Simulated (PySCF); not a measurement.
The aim was a calculation of C₂H₃O₃, doublet, geometry from GFN2-xTB with M06L/STO-3G (PySCF).

Here is a job for PySCF.
```python
from pyscf import gto, scf, dft

mol = gto.Mole()
mol.atom = '''
C 
O  1 1.413554
C  2 1.328641 1 113.451283
O  3 1.228729 2 123.248796 1 -180.000000
O  3 1.250518 4 115.720090 2 180.000000
H  1 1.108813 2 107.523398 3 -0.000000
H  1 1.090394 6 109.568265 5 118.787885
H  1 1.090394 7 111.337313 6 -121.363987
'''
mol.basis = 'sto-3g'
mol.spin = 3
mol.verbose = 4
mol.build()

mf = dft.UKS(mol)
mf.xc = 'm06l'
mf.kernel()
```

The log (banner, timings and long lists left out):

```
PySCF version 2.14.0

[INPUT] verbose = 4
[INPUT] num. atoms = 8
[INPUT] num. electrons = 39
[INPUT] charge = 0
[INPUT] spin (= nelec alpha-beta = 2S) = 3
[INPUT] symmetry False subgroup None
[INPUT] Mole.unit = angstrom
[INPUT] Symbol           X                Y                Z      unit          X                Y                Z       unit  Magmom
[INPUT]  1 C      0.000000000000   0.000000000000   0.000000000000 AA    0.000000000000   0.000000000000   0.000000000000 Bohr   0.0
[INPUT]  2 O      1.413554000000   0.000000000000   0.000000000000 AA    2.671229922283   0.000000000000   0.000000000000 Bohr   0.0
[INPUT]  3 C      1.942312161748   0.000000000000   1.218893643131 AA    3.670438034116   0.000000000000   2.303375160491 Bohr   0.0
[INPUT]  4 O      3.153120500363   0.000000000000   1.427982434272 AA    5.958534183438   0.000000000000   2.698495711465 Bohr   0.0
[INPUT]  5 O      1.215819916491  -0.000000000000   2.236736600520 AA    2.297566658959  -0.000000000000   4.226819587773 Bohr   0.0
[INPUT]  6 H     -0.333858322837   0.000000000000   1.057357503043 AA   -0.630900794568   0.000000000000   1.998116096506 Bohr   0.0
[INPUT]  7 H     -0.361849245617  -0.900436344938  -0.497230919591 AA   -0.683795972597  -1.701578084537  -0.939630258693 Bohr   0.0
[INPUT]  8 H     -0.361849228906   0.900436349718  -0.497230923096 AA   -0.683795941017   1.701578093570  -0.939630265317 Bohr   0.0

nuclear repulsion = 177.249030972608
number of shells = 18
number of NR pGTOs = 84
number of NR cGTOs = 28
basis = sto-3g
ecp = {}

******** <class 'pyscf.dft.uks.UKS'> ********
method = UKS
initial guess = minao
damping factor = 0
level_shift factor = 0
DIIS = <class 'pyscf.scf.diis.CDIIS'>
diis_start_cycle = 1
diis_space = 8
diis_damp = 0
SCF conv_tol = 1e-09
SCF conv_tol_grad = None
SCF max_cycles = 50
direct_scf = True
direct_scf_tol = 1e-13
number electrons alpha = 21  beta = 18
XC library pyscf.dft.libxc version 7.1.2
    S. Lehtola, C. Steigemann, M. J. T. Oliveira, and M. A. L. Marques,  SoftwareX 7, 1–5 (2018)
XC functionals = m06l
    Y. Zhao and D. G. Truhlar,  J. Chem. Phys. 125, 194101 (2006)
    Y. Zhao and D. G. Truhlar,  J. Chem. Phys. 125, 194101 (2006)
    Y. Zhao and D. G. Truhlar,  Theor. Chem. Acc. 120, 215 (2008)
radial grids:
    Treutler-Ahlrichs [JCP 102, 346 (1995); DOI:10.1063/1.469408] (M4) radial grids

becke partition: Becke, JCP 88, 2547 (1988); DOI:10.1063/1.454033
pruning grids: <function nwchem_prune>
grids dens level: 3
symmetrized grids: False
atomic radii adjust function: <function treutler_atomic_radii_adjust>
small_rho_cutoff = 0
Set gradient conv threshold to 3.16228e-05
tot grids = 99912
init E= -300.467722312058

cycle= 1 E= -299.022220082065  delta_E= 1.45  |g|= 0.425  |ddm|=    3
cycle= 2 E= -297.587876238907  delta_E= 1.43  |g|= 1.45  |ddm|= 3.48

cycle= 3 E= -299.180815523513  delta_E= -1.59  |g|= 0.324  |ddm|= 2.94

cycle= 4 E= -299.087870038721  delta_E= 0.0929  |g|= 0.435  |ddm|= 0.949

cycle= 5 E= -299.208772236019  delta_E= -0.121  |g|= 0.236  |ddm|= 1.08

cycle= 6 E= -299.242207493641  delta_E= -0.0334  |g|= 0.111  |ddm|= 0.216

cycle= 7 E= -299.067961936353  delta_E= 0.174  |g|= 0.424  |ddm|= 1.44

cycle= 8 E= -299.091175041109  delta_E= -0.0232  |g|= 0.384  |ddm|= 0.0759

cycle= 9 E= -299.092350422821  delta_E= -0.00118  |g|= 0.382  |ddm|= 0.00403

cycle= 10 E= -299.086996550888  delta_E= 0.00535  |g|= 0.391  |ddm|= 0.04

cycle= 11 E= -299.085365725734  delta_E= 0.00163  |g|= 0.393  |ddm|= 0.00879

cycle= 12 E= -299.243017692773  delta_E= -0.158  |g|= 0.115  |ddm|= 1.34

cycle= 13 E= -299.239003191146  delta_E= 0.00401  |g|= 0.126  |ddm|= 0.532

cycle= 14 E= -299.238240837762  delta_E= 0.000762  |g|= 0.13  |ddm|= 0.858

cycle= 15 E= -299.2523756093  delta_E= -0.0141  |g|= 0.0436  |ddm|= 0.513

cycle= 16 E= -299.252687822358  delta_E= -0.000312  |g|= 0.046  |ddm|= 0.241

cycle= 17 E= -299.254075549945  delta_E= -0.00139  |g|= 0.0234  |ddm|= 0.0516

cycle= 18 E= -299.254413607038  delta_E= -0.000338  |g|= 0.013  |ddm|= 0.035

cycle= 19 E= -299.254513103035  delta_E= -9.95e-05  |g|= 0.00804  |ddm|= 0.0143

cycle= 20 E= -299.254554210679  delta_E= -4.11e-05  |g|= 0.00459  |ddm|= 0.00985

cycle= 21 E= -299.254573478575  delta_E= -1.93e-05  |g|= 0.000861  |ddm|= 0.0122

cycle= 22 E= -299.254574040534  delta_E= -5.62e-07  |g|= 0.000251  |ddm|= 0.00263

cycle= 23 E= -299.254574073416  delta_E= -3.29e-08  |g|= 0.000158  |ddm|= 0.000257

cycle= 24 E= -299.254574096871  delta_E= -2.35e-08  |g|= 3.1e-05  |ddm|= 0.000618

cycle= 25 E= -299.254574097797  delta_E= -9.26e-10  |g|= 5.22e-07  |ddm|= 9.76e-05

Extra cycle  E= -299.254574097743  delta_E= 5.43e-11  |g|= 7.67e-06  |ddm|= 2.35e-05
converged SCF energy = -299.254574097743  <S^2> = 3.7533407  2S+1 = 4.00167
```

Q: Diagnose this run.

A: The spin was typed as 3, another state of the same parity. The run ends without an error, but with the wrong result: -299.25457 Eh against -299.49474 Eh for the correct input (150.7 kcal/mol). Signs: electrons (alpha, beta) 21, 18 in place of 20, 19; <S^2> 3.75 in place of 0.75. Mend: spin=1.
```diff
 mol.basis = 'sto-3g'
-mol.spin = 3
+mol.spin = 1
 mol.build()
```
